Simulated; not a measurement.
Reaction (ligand exchange at the Si–C bond): `N=C=C[SiH2][GeH3]` + CH₃OH → `CO[SiH2][GeH3]` + `C=C=N`

Calculated with an electronic-structure code (gas phase, PBE0-D4/def2-TZVP geometries, no zero-point term in ΔE). CBS: MP2 limit from def2 TZ/QZ plus the TZ coupled-cluster correction, frozen cores. This one scheme is used for every species. Functionals use def2-TZVPP. B3LYP here is the variant with VWN-RPA as its local correlation; programs differ in this. For Ge outer-core shells are correlated without core-valence functions, which leaves a few kJ/mol of doubt a bond. Scalar relativity is left out up to krypton. Each species was taken in one conformer, which may not be the lowest.

`N=C=C[SiH2][GeH3]`:

Cartesian coordinates in Å:
```
N -2.048 -2.043 -1.596
C -1.637 -1.008 -1.111
C -1.277 0.082 -0.484
Si -0.170 0.002 0.998
Ge 1.898 1.101 0.563
H -1.508 -2.463 -2.347
H -1.626 1.031 -0.877
H 0.076 -1.428 1.319
H -0.819 0.655 2.168
H 2.799 1.125 1.811
H 1.651 2.556 0.126
H 2.660 0.390 -0.569
```

CH₃OH:

```xyz
6

C     0.355    0.025   -0.008
O    -0.902   -0.453    0.411
H     1.109   -0.510    0.570
H     0.479    1.099    0.182
H     0.542   -0.166   -1.072
H    -1.583    0.006   -0.084
```

`CO[SiH2][GeH3]`:

Cartesian coordinates in Å:
```
C 0.556 1.399 -1.315
O 1.319 0.544 -0.497
Si 0.750 -0.080 0.916
Ge -1.152 -1.487 0.592
H 1.177 1.709 -2.156
H -0.334 0.894 -1.708
H 0.234 2.295 -0.771
H 1.872 -0.855 1.501
H 0.363 1.017 1.852
H -2.336 -0.713 -0.018
H -1.617 -2.055 1.945
H -0.832 -2.668 -0.341
```

`C=C=N`:

Cartesian coordinates in Å:
```
C 0.174 -0.903 -0.311
C 0.022 0.357 -0.003
N -0.051 1.556 0.193
H 0.989 -1.472 0.113
H -0.522 -1.386 -0.982
H -0.612 1.849 0.990
```

```tsv
level	ΔE (kJ/mol)	difference from CCSD(T)/CBS
PBE-D4	-50.5	8.8
B2PLYP	-62.1	-2.8
r2SCAN	-58.2	1.1
PBE0	-52.2	7.1
B3LYP	-63.5	-4.2
CCSD(T)/def2-TZVPP	-59.4	-0.1
HF/def2-QZVPP	-73.8	-14.5
SCS-MP2/def2-QZVPP	-60.7	-1.4
HF/CBS(def2)	-73.9	-14.6
MP2/CBS(def2)	-55.6	3.7
CCSD(T)/CBS	-59.3	0
```

Largest T1 diagnostic among the species: 0.015.

In def2-TZVPP, CCSD(T) changes the Hartree–Fock value by +13.3 kJ/mol (the triples alone add +2.8 kJ/mol) and MP2 changes it by +17.0 kJ/mol.

CCSD(T)/CBS has its own doubt, a few kJ/mol and more with outer-core shells, so smaller differences from it don't rank the levels.

Wall-clock times of runs on species here (6 to 12 atoms): PBE-D4/def2-TZVPP single point (4 runs), 0.6 to 3.2 s each on 2 to 4 threads; PBE0-D4/def2-TZVPP single point (4 runs), 0.6 to 4.2 s each on 2 to 4 threads; PBE0-D4/def2-TZVP relaxation (4 runs), 6 to 83 s each on 2 to 4 threads; MP2/def2-QZVPP single point (2 runs), 29 to 35 s each on 4 threads; CCSD(T)/def2-QZVPP single point (2 runs), 54 to 87 s each on 2 to 4 threads; CCSD(T)/def2-TZVPP single point (4 runs), 4.2 s to 6.1 min each on 2 to 4 threads. They ran on Arm Neoverse V1 or Arm Neoverse V2 (where recorded). Some hosts were shared, so the times are rough. The program was a development build.
